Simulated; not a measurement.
The neptunium ion Np23+, configuration [Xe] 4f14 5d2 (the NIST ground configuration).

All-electron calculation, scalar-relativistic Kohn-Sham, PBEsol, spin-polarised, spherical densities, finite nucleus; open shells are filled with parallel spins first (spin-orbit coupling, left out, can overturn this in heavy ions); Fermi nuclear charge, rms radius 5.7436 fm. Program: a radial shooting solver on a logarithmic mesh with Libxc functionals.

Energy parts (eV):
part                       energy
total                  -776774.15
kinetic                 917226.77
electron-nucleus      -1930875.50
Hartree                 249192.68
exchange-correlation    -12318.10

Orbitals (lengths in bohr, moments of r in powers of bohr; r(max) is where P^2 peaks):
orbital  occ.  eigenvalue (eV)    r(max)
1s up       1        -119540.8  0.007975
1s down     1        -119540.8  0.007975
2s up       1        -22897.08   0.04753
2s down     1        -22896.50   0.04753
2p up       3        -19063.40   0.04071
2p down     3        -19062.90   0.04071
3s up       1        -6206.301    0.1345
3s down     1        -6206.025    0.1345
3p up       3        -5143.883    0.1375
3p down     3        -5143.586    0.1375
3d up       5        -4235.368    0.1124
3d down     5        -4234.920    0.1124
4s up       1        -1983.425    0.2989
4s down     1        -1982.889    0.2989
4p up       3        -1634.527    0.3196
4p down     3        -1634.004    0.3196
4d up       5        -1288.499    0.3220
4d down     5        -1287.872    0.3220
4f up       7        -924.5843    0.2779
4f down     7        -923.9082    0.2779
5s up       1        -823.4764    0.6078
5s down     1        -820.5414    0.6068
5p up       3        -704.8738    0.6662
5p down     3        -701.5042    0.6652
5d up       2        -577.3652    0.7260
5d down     0        -573.8102    0.7249

The highest occupied level is 5d up at -577.37 eV. The electron density at the nucleus is 7.455e+06 e/bohr^3 (large components only). The spin density at the nucleus is -60.57 e/bohr^3 (1s -1.77, 2s -12.00, 3s 0.54, 4s 8.80, 5s -56.15).

Cost: the run behind this took 0.25 s on one thread (processor not recorded).
